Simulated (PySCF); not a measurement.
Atom-mapped SMILES (the numbers label the heavy atoms): `[CH3:1][BH2-:2][C:3]#[N:4]`. Hydrogens are named by the atom that carries them.

Geometry: PBE0-D3(BJ)/def2-SVP; GIAO shifts from PySCF, gas phase, non-relativistic, averaged over equivalent atoms.

At PBE0/pcSseg-1 (93 basis functions, 4 s wall time on 1 thread of an Arm Neoverse V2, shared host):
```tsv
atoms	δ (ppm)
C3	150.4
C1	2.8
B2	-40.7
N4	306.4
H(B2)	1.14
H(C1)	-0.53
```

δ = σ(ref) − σ, references computed at the same level: ¹³C (184.41 ppm) and ¹H (31.27 ppm) against TMS; BF3·OEt2 for ¹¹B (100.73 ppm); NH3 for ¹⁵N (265.67 ppm).

What do these become at wB97X-D/pcSseg-2?

Results:


```tsv
atoms	δ at wB97X-D/pcSseg-2	change
C3	156.5	+6.1
C1	2.8	+0.0
B2	-40.3	+0.4
N4	295.0	-11.4
H(B2)	1.14	+0.00
H(C1)	-0.55	-0.02
```

Chemical shifts δ = σref − σ; ¹³C (σref 184.42) and ¹H (σref 31.36) vs TMS; ¹¹B (σref 99.96) against BF3·OEt2; NH3 for ¹⁵N (σref 260.06), all at this level.

The largest change is at N4 (nitrile nitrogen). Cost: 214 basis functions, 14 s wall time on 1 thread of an Arm Neoverse V2, shared host.

A carbon bonded to boron is broadened by the quadrupolar boron nucleus and is often missing from a measured spectrum. Experimental scales use liquid or dissolved standards, which lie at an offset from isolated NH3 (liquid NH3: subtract about 20 ppm). Unscaled 15N shifts of sp2 nitrogen come out 20 to 40 ppm too high even then.
